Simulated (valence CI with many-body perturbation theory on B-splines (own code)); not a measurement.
E1 line list for Mt XXIX

Method: configuration interaction combined with many-body perturbation theory (CI+MBPT): three valence electrons over a frozen Dirac-Fock core [Xe] 4f14 5d10, radial functions for each j: 7 s, 7 p, 7 d, 7 f, 4 g, 2 h, with the one-electron correlation potential Σ1, the two-electron term Σ2, the three-electron term Σ3, Breit, model QED; selected CI, second order for the rest, scaled by the run's own slope (own B-spline code, finite nucleus).

The last digits are not significant, and no measured levels were compared; by estimate large intervals hold to a few tenths of a per cent, small ones and those within an open d or f shell to about a per cent. Excitations out of the core, of the other parity, are not computed and may begin above about 150 eV (a cautious bound); beyond it only levels of the ground parity were kept, without lifetimes. The start configuration was taken from a lighter ion of the sequence.

Lines 51 to 100 of 563 in falling wavelength, among levels below 1208700 cm⁻¹, chosen from the strongest by gf and those to the six lowest levels. Wavelengths and rates use the calculated energies. Electric multipoles are in the length gauge, E1 and E2 with the static RPA response of the core. Weak lines are less certain than strong ones. Lines between different terms over intervals too small for the method are left out, as are lines whose strength nearly cancels. Where a level lies close to another of its J and parity, the split of strength between their lines is uncertain. The highest levels of a list are the least certain. Branching is blank where the lifetime is uncertain.

Levels are named by their leading jj configuration (3d3/2^4 stands for four electrons in 3d with j = 3/2), which in mixed levels can hold well under half, so a name can repeat and another be missing. Letters in brackets count levels of one name in rising energy.

| λ vac (nm) | Upper | Lower | A (s⁻¹) | log gf | Branch % |
| --- | --- | --- | --- | --- | --- |
| 27.52 | (5f7/2 6p1/2 6p3/2) J=3/2 | (5f7/2 6s 6p3/2) J=5/2 [b] | 5.77e+09 | -0.58 |  |
| 27.50 | (5f5/2 6p1/2 6p3/2) J=5/2 [b] | (5f5/2 6s 6p3/2) J=5/2 [b] | 3.52e+09 | -0.62 |  |
| 27.46 | (5f7/2 6p1/2 6p3/2) J=5/2 [b] | (5f7/2 6s 6p3/2) J=5/2 [b] | 4.27e+09 | -0.54 |  |
| 27.42 | (5f7/2 6s 6p1/2) J=5/2 | (5f5/2 5f7/2^2) J=7/2 [d] | 3.48e+09 | -0.63 | 45.6 |
| 27.40 | (5f5/2 5f7/2 6p1/2) J=7/2 [a] | (5f5/2 5f7/2 6s) J=5/2 [a] | 3.72e+09 | -0.47 | 24.0 |
| 27.37 | (5f5/2 6p1/2 6p3/2) J=1/2 | (5f5/2 6s 6p3/2) J=3/2 [b] | 5.72e+09 | -0.89 |  |
| 27.36 | (5f5/2 5f7/2 6p1/2) J=5/2 [a] | (5f5/2 5f7/2 6s) J=7/2 [b] | 3.23e+09 | -0.66 | 20.6 |
| 27.34 | (5f5/2^2 6p1/2) J=5/2 | (5f5/2^2 6s) J=5/2 | 6.51e+09 | -0.36 | 42.5 |
| 27.33 | (5f7/2 6s 6p1/2) J=7/2 [b] | (5f5/2 5f7/2^2) J=7/2 [d] | 3.72e+09 | -0.48 | 44.5 |
| 27.32 | (5f5/2 5f7/2 6p1/2) J=1/2 | (5f5/2 5f7/2 6s) J=3/2 [b] | 8.34e+09 | -0.73 | 54.1 |
| 27.32 | (5f5/2 5f7/2 6p1/2) J=7/2 [a] | (5f5/2 5f7/2 6s) J=9/2 [b] | 3.42e+09 | -0.51 | 22.1 |
| 27.27 | (5f7/2^2 6p1/2) J=11/2 | (5f7/2^2 6s) J=11/2 | 4.59e+09 | -0.21 | 28.2 |
| 27.26 | (5f7/2^2 6p1/2) J=7/2 | (5f7/2^2 6s) J=7/2 | 3.65e+09 | -0.49 | 22.4 |
| 27.24 | (5f5/2 5f7/2 6p1/2) J=13/2 | (5f5/2 5f7/2 6s) J=11/2 [b] | 8.10e+09 | 0.10 | 52.4 |
| 27.24 | (5f5/2 6s 6p1/2) J=3/2 | (5f5/2 6s^2) J=5/2 | 6.57e+09 | -0.53 | 92.9 |
| 27.19 | (5f5/2 5f7/2 6p1/2) J=5/2 [b] | (5f5/2 5f7/2 6s) J=3/2 [b] | 2.44e+09 | -0.79 | 14.8 |
| 27.19 | (5f7/2 6s 6p1/2) J=9/2 | (5f5/2 5f7/2^2) J=7/2 [c] | 2.54e+09 | -0.55 | 35.3 |
| 27.14 | (5f5/2 6s 6p1/2) J=5/2 [b] | (5f5/2 6s^2) J=5/2 | 7.06e+09 | -0.33 | 91.9 |
| 27.12 | (5f7/2^2 6p1/2) J=3/2 | (5f7/2^2 6s) J=3/2 | 2.46e+09 | -0.96 | 15.0 |
| 27.10 | (5f5/2 5f7/2 6p1/2) J=5/2 [a] | (5f5/2 5f7/2 6s) J=5/2 [a] | 3.73e+09 | -0.61 | 23.7 |
| 27.09 | (5f5/2^2 6p1/2) J=9/2 | (5f5/2^2 6s) J=7/2 | 8.85e+09 | -0.01 | 59.8 |
| 27.06 | (5f5/2 5f7/2 6p1/2) J=3/2 [a] | (5f5/2 5f7/2 6s) J=5/2 [b] | 9.67e+09 | -0.37 | 62.1 |
| 27.06 | (5f5/2 5f7/2 6p1/2) J=3/2 [a] | (5f5/2 5f7/2 6s) J=3/2 [a] | 3.52e+09 | -0.81 | 22.6 |
| 27.03 | (5f5/2 5f7/2 6p1/2) J=9/2 [a] | (5f5/2 5f7/2 6s) J=7/2 [a] | 7.31e+08 | -1.10 | 4.7 |
| 26.92 | (5f5/2 5f7/2 6p1/2) J=9/2 [b] | (5f5/2 5f7/2 6s) J=7/2 [b] | 3.99e+09 | -0.36 | 24.4 |
| 26.91 | (5f5/2^2 6p1/2) J=1/2 | (5f5/2^2 6s) J=1/2 | 1.46e+10 | -0.50 | 97.0 |
| 26.91 | (5f5/2 5f7/2 6p1/2) J=11/2 [a] | (5f5/2 5f7/2 6s) J=9/2 [a] | 5.33e+09 | -0.16 | 34.4 |
| 26.90 | (5f5/2 5f7/2 6p1/2) J=3/2 [b] | (5f5/2 5f7/2 6s) J=1/2 | 5.14e+09 | -0.65 | 30.7 |
| 26.89 | (5f7/2^2 6p1/2) J=5/2 | (5f7/2^2 6s) J=3/2 | 8.17e+09 | -0.27 | 50.3 |
| 26.87 | (5f5/2 6p1/2 6p3/2) J=7/2 [a] | (5f5/2 6s 6p3/2) J=9/2 | 7.58e+08 | -1.18 |  |
| 26.87 | (5f5/2 5f7/2 6p1/2) J=9/2 [a] | (5f5/2 5f7/2 6s) J=9/2 [a] | 5.22e+09 | -0.25 | 33.2 |
| 26.85 | (5f7/2 6s 6p1/2) J=5/2 | (5f5/2 5f7/2^2) J=7/2 [c] | 2.63e+09 | -0.77 | 34.4 |
| 26.84 | (5f5/2^2 6p1/2) J=5/2 | (5f5/2^2 6s) J=3/2 | 8.61e+09 | -0.25 | 56.3 |
| 26.83 | (5f5/2 5f7/2 6p1/2) J=11/2 [b] | (5f5/2 5f7/2 6s) J=11/2 [b] | 4.95e+09 | -0.19 | 29.8 |
| 26.81 | (5f7/2^2 6p1/2) J=9/2 | (5f7/2^2 6s) J=7/2 | 8.81e+09 | -0.02 | 54.2 |
| 26.77 | (5f7/2 6s 6p1/2) J=7/2 [b] | (5f5/2 5f7/2^2) J=7/2 [c] | 3.05e+09 | -0.58 | 36.4 |
| 26.76 | (5f7/2^2 6p1/2) J=13/2 | (5f7/2^2 6s) J=11/2 | 8.68e+09 | 0.12 | 53.3 |
| 26.75 | (5f5/2 5f7/2 6p1/2) J=7/2 [a] | (5f5/2 5f7/2 6s) J=7/2 [a] | 5.53e+09 | -0.32 | 35.7 |
| 26.72 | (5f5/2 6p1/2 6p3/2) J=3/2 [b] | (5f5/2 6s 6p3/2) J=5/2 [b] | 1.80e+09 | -1.11 |  |
| 26.69 | (5f5/2 5f7/2 6p1/2) J=11/2 [a] | (5f5/2 5f7/2 6s) J=11/2 [a] | 6.54e+09 | -0.08 | 42.2 |
| 26.65 | (5f5/2 5f7/2 6p1/2) J=9/2 [a] | (5f5/2 5f7/2 6s) J=11/2 [a] | 7.52e+09 | -0.10 | 47.9 |
| 26.61 | (5f5/2 5f7/2 6p1/2) J=13/2 | (5f5/2 5f7/2 6s) J=13/2 | 6.76e+09 | 0.00 | 43.8 |
| 26.60 | (5f5/2^2 6p1/2) J=3/2 | (5f5/2^2 6s) J=5/2 | 1.27e+10 | -0.27 | 78.6 |
| 26.59 | (5f5/2 5f7/2 6p1/2) J=9/2 [b] | (5f5/2 5f7/2 6s) J=9/2 [b] | 5.73e+09 | -0.22 | 35.0 |
| 26.59 | (5f5/2 5f7/2 6p1/2) J=7/2 [b] | (5f5/2 5f7/2 6s) J=7/2 [b] | 4.74e+09 | -0.40 | 28.4 |
| 26.59 | (5f5/2 5f7/2 6p1/2) J=7/2 [a] | (5f5/2 5f7/2 6s) J=9/2 [a] | 1.91e+09 | -0.79 | 12.3 |
| 26.55 | (5f7/2 6s 6p1/2) J=9/2 | (5f5/2 5f7/2^2) J=7/2 [b] | 6.81e+08 | -1.14 | 9.5 |
| 26.53 | (5f7/2^2 6p1/2) J=11/2 | (5f7/2^2 6s) J=13/2 | 1.12e+10 | 0.15 | 68.6 |
| 26.52 | (5f5/2 5f7/2 6p1/2) J=1/2 | (5f5/2 5f7/2 6s) J=3/2 [a] | 5.01e+09 | -0.98 | 32.5 |
| 26.49 | (5f7/2 6p1/2 6p3/2) J=7/2 [a] | (5f7/2 6s 6p3/2) J=5/2 [a] | 6.74e+08 | -1.25 |  |

Time and hardware: the run behind this needed 81 s of wall time on one thread of Intel Xeon at 2.3 GHz. The host was shared with other jobs, which can slow a run.
